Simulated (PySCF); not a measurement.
Several molecules and their computed UV-vis stick spectra, shuffled. Method: PySCF 2.14.0, density-fitted response routines, TDDFT CAM-B3LYP/def2-SVPD, vertical, gas phase, core orbitals frozen in the response. Geometries: PBE0-D3(BJ)/def2-SVP; one conformer of each isolated species. Triplets are in the Tamm–Dancoff approximation. Atoms past krypton carry core potentials; spin–orbit coupling is left out.

A. `C[Si](C)(C)[Si](C)(C)C`
B. `F[P](F)(F)->[Ag][I]`
C. `CSc1cpc(C#N)pc1`
D. `O[SiH2]N[SiH3]`

Lowest singlet levels (six at most, fewer where fewer were computed) with oscillator strengths:

1. 6.68 eV (f 0.000); 6.93 eV (f 0.173 summed over 2 states); 7.52 eV (f 0.125); 7.97 eV (f 0.000 summed over 2 states); 8.11 eV (f 0.137 summed over 2 states); 8.22 eV (f 0.000 summed over 2 states); T1 6.18 eV
2. 3.75 eV (f 0.001); 4.04 eV (f 0.271); 4.16 eV (f 0.002); 4.33 eV (f 0.018); 4.77 eV (f 0.157); 5.02 eV (f 0.314); T1 2.70 eV
3. 4.32 eV (f 0.000); 4.35 eV (f 0.000 summed over 2 states); 4.68 eV (f 0.128); 4.79 eV (f 0.046 summed over 2 states); 5.18 eV (f 0.041); 5.19 eV (f 0.041); T1 4.17 eV
4. 6.55 eV (f 0.011); 7.42 eV (f 0.037); 7.65 eV (f 0.029); 7.81 eV (f 0.006); 7.84 eV (f 0.007); 8.19 eV (f 0.013); T1 6.20 eV

**Question.** Which spectrum belongs to which structure?

**Answer.** 1 = A, 2 = C, 3 = B, 4 = D.
- A: S1 at 6.68 eV, HOMO→LUMO (98%); Löwdin shares by element: HOMO silicon 53%, carbon 12% or more (atoms not listed hold the other 35%); LUMO silicon 13%, carbon 12% or more (atoms not listed hold the other 75%); HOMO -8.13 and LUMO 1.05 eV.
- B: S1 at 4.32 eV, HOMO-1/HOMO→LUMO/LUMO+1 (≥97%); for S1 the Löwdin share of silver is 7% in HOMO and 35% in LUMO; HOMO -7.99 and LUMO -1.20 eV.
- C: S1 at 3.75 eV, HOMO→LUMO+1 (71%), HOMO-1→LUMO (23%); Löwdin shares by element: HOMO sulfur 38%, carbon 29% or more (atoms not listed hold the other 32%); LUMO phosphorus 34%, carbon 30% or more (atoms not listed hold the other 35%); HOMO -8.20 and LUMO -1.80 eV; point group Cs.
- D: S1 at 6.55 eV, HOMO→LUMO (80%), HOMO→LUMO+1 (14%); Löwdin shares by element: HOMO nitrogen 53%, silicon 14% or more, hydrogen 14% or more (atoms not listed hold the other 19%); LUMO silicon 44%, oxygen 15%, hydrogen 9% or more (atoms not listed hold the other 32%); HOMO -9.13 and LUMO 0.72 eV.
A and D have S1 within 0.14 eV of each other; their strongest listed levels stand at 6.93 eV (f 0.173) and 7.42 eV (f 0.037).

A slash joins orbitals within 0.01 eV of each other, whose weights are summed (≥ marks a lower bound).

Run times: 4 timed runs behind this (TDDFT CAM-B3LYP/def2-SVPD; inputs of 6 to 26 atoms) took 27 s to 14 min of wall time each, on one thread of Arm Neoverse N1 (where recorded). Some hosts were shared, so the times are rough.
